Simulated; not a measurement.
A set of 12 reactions (ligand exchange), with CCSD(T)/CBS values in kJ/mol:

| reaction | ΔE |
| --- | --- |
| `O[SiH2]B(O)F` + CH₃OH → `COB(O)F` + `O[SiH3]` | -153.6 |
| `[NH2][GeH2][OH]` + `C[SeH]` → `C[Se][GeH2][OH]` + NH₃ | -60.0 |
| `O[SiH2][GeH2][F]` + HCl → `[F][GeH2][SiH2]Cl` + H₂O | -8.2 |
| `[F][SnH]([Cl])[GeH3]` + HCl → `[F][SnH]([Cl])[Cl]` + GeH₄ | -31.3 |
| `OC1=NC[SiH]1[AlH2]` + `CCNC` → `CC[N](C)[AlH2]` + `OC1=NC[SiH2]1` | -87.5 |
| `[CH3][Al]([OH])[O][SiH3]` + `OBS` → `OBS[SiH3]` + `[CH3][Al]([OH])[OH]` | 59.8 |
| `C=C[SiH]([SiH3])[SiH3]` + `O[Si](O)(Cl)Cl` → `O[Si](Cl)(Cl)O[SiH3]` + `C=C[SiH2][SiH3]` | -98.3 |
| `[SiH3][SiH2][SnH3]` + CH₃SH → `CS[SiH2][SiH3]` + `[SnH4]` | -17.0 |
| `OC(O)=[CH][SnH3]` + `C[SeH]` → `C[Se][SnH3]` + `C=C(O)O` | -79.3 |
| `[F][Ga]([F])[SH]` + `CNC` → `C[N](C)[Ga]([F])[SH]` + H–F | 25.4 |
| `OB([SiH3])C(F)Cl` + `CC[Si]O` → `CC[Si]O[SiH3]` + `OBC(F)Cl` | -124.7 |
| `F[Si](F)(F)O[Si](Cl)(Cl)Cl` + HBr → `F[Si](F)(F)Br` + `O[Si](Cl)(Cl)Cl` | 41.4 |

Computed with an electronic-structure code on PBE0-D4/def2-TZVP structures; ΔE is electronic, products minus reactants. CCSD(T)/CBS is the MP2 limit (def2-TZVPP, def2-QZVPP) plus CCSD(T) − MP2 in def2-TZVPP, frozen cores. This one scheme is used for every species. Functionals use def2-TZVPP. B3LYP here is the variant with VWN-RPA as its local correlation; programs differ in this. Elements past krypton have def2 core potentials. For Br, Ga, Ge, Se, Sn outer-core shells are correlated without core-valence functions, which leaves a few kJ/mol of doubt a bond. Scalar relativity is left out up to krypton. One conformer a species, not always the lowest.

Give the mean, mean absolute and largest difference (level minus CCSD(T)/CBS, kJ/mol) for: PBE-D4, B3LYP-D4, ωB97X-V, ωB97M-V, PBE, r2SCAN, B3LYP, HF/def2-TZVPP, MP2/def2-TZVPP, SCS-MP2/def2-TZVPP, CCSD/def2-TZVPP, HF/def2-QZVPP, MP2/def2-QZVPP, HF/CBS(def2). (An estimate is asked.)

The calculation gave: 
| level | mean | mean absolute | largest |
| --- | --- | --- | --- |
| PBE-D4 | 5.2 | 11.9 | 27.9 |
| B3LYP-D4 | 1.1 | 3.4 | 12.3 |
| ωB97X-V | 2.2 | 4.4 | 17.5 |
| ωB97M-V | 0.1 | 3.9 | 15.4 |
| PBE | 6.4 | 12.9 | 27.7 |
| r2SCAN | 1.8 | 5.5 | 19.1 |
| B3LYP | 3.2 | 5.2 | 26.8 |
| HF/def2-TZVPP | -1.1 | 19.0 | 38.0 |
| MP2/def2-TZVPP | -2.2 | 3.8 | -10.4 |
| SCS-MP2/def2-TZVPP | -1.0 | 7.1 | -11.5 |
| CCSD/def2-TZVPP | 2.4 | 4.9 | 9.7 |
| HF/def2-QZVPP | -1.3 | 20.2 | 40.0 |
| MP2/def2-QZVPP | -3.5 | 3.8 | -10.3 |
| HF/CBS(def2) | -1.3 | 20.4 | 40.3 |

The largest T1 diagnostic in the set is 0.015, for `OC1=NC[SiH]1[AlH2]` (customary mark 0.02).

CCSD(T)/CBS is a level of theory with its own doubt, and the functionals carry their triple-zeta basis error, so these figures describe this set and don't rank the functionals.

Wall-clock times of runs on species here (2 to 15 atoms): PBE-D4/def2-TZVPP single point (46 runs), 0.2 to 8 s each on 2 to 4 threads, plus one NVIDIA H100 GPU for 4 of the runs; B97M-V/def2-TZVPP single point (36 runs), 0.45 to 16 s each on 2 to 4 threads, plus one NVIDIA H100 GPU for one of the runs; MP2/def2-QZVPP single point (37 runs), 3.2 to 39 s each on 2 to 4 threads, plus one NVIDIA H100 GPU for 4 of the runs; PBE0-D4/def2-TZVP vibrational analysis (36 runs), 0.8 s to 3 min each on 2 to 4 threads, plus one NVIDIA H100 GPU for one of the runs. They ran on various AMD EPYC, Arm Neoverse and Intel Xeon processors (where recorded). Some hosts and some GPUs were shared, so the times are rough. The program was a development build.
